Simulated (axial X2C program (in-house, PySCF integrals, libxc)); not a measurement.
# NaMt⁻: a run with one poor setting

All values were computed with an in-house all-electron X2C program for linear molecules (integrals from PySCF). Two-component (2c) means X2C with spin–orbit coupling and atomic mean-field two-electron Coulomb and Gaunt terms. Basis: Mt dyall-av2z [13s15p12d8f], Na dyall-av2z [9s8p2d] (cores contracted in-house); Gaussian nuclei, density fitting, unrestricted open shells. Masses: Mt 278 u (mass number), Na 22.990 u.

One setting of this run was spoiled on purpose, so its numbers are not properties of NaMt⁻. Level: r2SCAN, 2c; state Ω = 1/2 (⟨Sz⟩ = -0.13, ⟨Lz⟩ = 0.63 at r2SCAN).

| R (Å) | E − E(lowest point) (eV) | SCF iterations |
| --- | --- | --- |
| 2.705 | 0.3846 | 24 |
| 2.829 | 0.2020 | 17 |
| 2.922 | 0.0872 | 16 |
| 3.016 | 0.0184 | 15 |
| 3.109 | 0.0000 | 16 |
| 3.218 | 0.0297 | 14 |
| 3.327 | 0.0940 | 14 |
| 3.466 | 0.1995 | 17 |
| 3.638 | 0.3408 | 15 |

Fit: Re 3.100 Å, ωe 251.1 cm⁻¹, residual 4.6 microhartree, De 0.78 eV.

Output at the reference distance:

```
two-component X2C + atomic mean field  r2SCAN
basis functions 217  fitting functions 1179  grid points 480
iter        total energy     max residual
   1     -44024.779743038     6.59e-01
   2     -44024.790052211     1.20e-02
   3     -44024.791155748     5.05e-02
   4     -44024.791385729     9.24e-03
   5     -44024.791525041     1.46e-02
   6     -44024.791566843     8.01e-03
   7     -44024.791633148     4.78e-03
   8     -44024.791661639     2.16e-03
   9     -44024.791671617     2.29e-04
  10     -44024.791673320     1.85e-04
  11     -44024.791673833     9.06e-05
  12     -44024.791674156     7.26e-05
  13     -44024.791674380     9.03e-05
  14     -44024.791674469     2.41e-05
  15     -44024.791674490     1.43e-05
  16     -44024.791674498     1.08e-05
converged
one-electron -59643.78752217  Coulomb 16166.25266856  exact exchange 0.00000000  xc functional -694.86758937  nuclear repulsion 204.07959984  atomic mean-field constant -56.46883135
```

**Question.** Which setting was spoiled?
A. an excited determinant was followed
B. density fitting set too sparse
C. virtual space cut too low
D. too few iterations allowed
E. integration grid too coarse

**Answer.** E. Integration grid too coarse: 20 radial and 14 angular points an atom against the usual 100 and 30 (atoms up to Ar take three quarters of the radial points).

Cost: of two timed runs behind this (inputs of 2 atoms), the shorter took 3.9 s of wall time and the longer 2.7 min, on one thread of Arm Neoverse N1. The hosts were shared with other jobs.
